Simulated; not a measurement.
The numbers below are computed, except where a source is named.
All-electron atom: the zinc ion Zn+ in [Ar] 3d10 4s1 (the NIST ground configuration). Code: a radial shooting solver on a logarithmic mesh with Libxc functionals. Model: Dirac Kohn-Sham, BLYP, spin-unpolarised, spherical densities, finite nucleus; Fermi nuclear charge, rms radius 3.9283 fm.

Spin-orbit splittings of the eigenvalues, e(l+1/2) - e(l-1/2), with zeta = 2 splitting/(2l+1) and mean radii in bohr:

shell	occ.	splitting (eV)	zeta (eV)	<r> j=l-1/2	<r> j=l+1/2
2p	6	23.90	15.93	0.1959	0.1993
3p	6	3.070	2.047	0.7063	0.7172
3d	10	0.3598	0.1439	0.8940	0.9017

Timing: the calculation behind this took 0.11 s (wall time) on one thread (processor not recorded).
